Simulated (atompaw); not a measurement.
**Scattering properties, PAW (atompaw) potential for zinc**

```json
{"Element": "zinc (Zn)", "Generator": "atompaw 4.2.0.5", "Type": "PAW", "Functional": "LDA (PW92)", "Relativity": "scalar-relativistic", "Frozen core": "[Ne]", "Valence charge": "20", "Reference configuration": "3s2 3p6 3d10 4s2 4p0", "Partial waves": "3s (bound): rc 0.75 bohr; 4s (bound): rc 1.15 bohr; 3p (bound): rc 0.90 bohr; 4p (bound, empty): rc 1.20 bohr; 3d (bound): rc 1.10 bohr; 3d channel at 0.3 Ry: rc 1.20 bohr", "Local potential": "bessel scheme, radius 1.00 bohr", "Core correction": "smooth core density matched at 0.95 bohr", "Augmentation charge": "sinc compensation charge, radius 0.90 bohr; PAW radius 1.20 bohr; waves and projectors: custom polynom2 7 10 vanderbiltortho"}
```

The phase is arctan(r·u′/u) with u = r·R(r), unwrapped; energies in Ry, scanned from -11 to 5 Ry. A pole is an energy at which the radial function vanishes at the test radius. The pseudo phase is shifted by a multiple of π to meet the all-electron one at the reference energy, and phase errors are pseudo minus all-electron; the curves can meet again beyond the range given. Levels narrower than the energy grid can be missing from the lists of poles.

| channel | radius (bohr) | reference energy (Ry) | poles, all-electron | poles, pseudo | unbroken range about the reference energy with phases within 0.05 rad | phase error 1 Ry above the reference energy (rad) |
| --- | --- | --- | --- | --- | --- | --- |
| s | 1.20 | -0.46 | -8.20 | -8.20 | the whole range | -0.000 |
| p | 1.20 | -0.09 | -4.58 | -4.59 | below 3.9 | -0.001 |
| d | 1.20 | -0.77 | 1.24 | 1.24 | the whole range | -0.000 |

A Bessel basis up to 400 Ry misses an occupied level by 0.46 Ry, so cutoffs and ghosts were not judged.

Phases in the d channel:

```
E (Ry)  all-electron  pseudo
-11.00         1.317   1.308
-10.76         1.314   1.305
-10.52         1.310   1.302
-10.28         1.307   1.299
-10.04         1.304   1.296
 -9.80         1.300   1.292
 -9.56         1.296   1.289
 -9.32         1.292   1.285
 -9.08         1.288   1.281
 -8.84         1.284   1.277
 -8.60         1.279   1.272
 -8.36         1.274   1.268
 -8.12         1.269   1.262
 -7.88         1.264   1.257
 -7.64         1.258   1.252
 -7.40         1.252   1.246
 -7.16         1.246   1.240
 -6.92         1.239   1.233
 -6.68         1.231   1.226
 -6.44         1.223   1.218
 -6.20         1.214   1.209
 -5.96         1.205   1.200
 -5.72         1.195   1.190
 -5.48         1.184   1.179
 -5.24         1.171   1.167
 -5.00         1.157   1.153
 -4.76         1.142   1.138
 -4.52         1.125   1.121
 -4.28         1.105   1.101
 -4.04         1.082   1.079
 -3.80         1.056   1.053
 -3.56         1.025   1.022
 -3.32         0.988   0.985
 -3.08         0.943   0.940
 -2.84         0.887   0.884
 -2.60         0.815   0.813
 -2.36         0.722   0.720
 -2.12         0.597   0.596
 -1.88         0.426   0.426
 -1.64         0.196   0.196
 -1.40        -0.095  -0.094
 -1.16        -0.413  -0.412
 -0.92        -0.703  -0.703
 -0.68        -0.932  -0.932
 -0.44        -1.102  -1.102
 -0.20        -1.228  -1.228
  0.04        -1.322  -1.322
  0.28        -1.394  -1.394
  0.52        -1.452  -1.452
  0.76        -1.498  -1.499
  1.00        -1.538  -1.538
  1.24        -1.571  -1.571
  1.48        -1.600  -1.600
  1.72        -1.625  -1.626
  1.96        -1.648  -1.649
  2.20        -1.669  -1.670
  2.44        -1.688  -1.690
  2.68        -1.706  -1.708
  2.92        -1.723  -1.726
  3.16        -1.739  -1.744
  3.40        -1.755  -1.761
  3.64        -1.770  -1.778
  3.88        -1.785  -1.795
  4.12        -1.800  -1.812
  4.36        -1.815  -1.830
  4.60        -1.830  -1.849
  4.84        -1.845  -1.869
```

The atompaw run behind this took 5.4 s of wall time on one thread (processor not recorded).
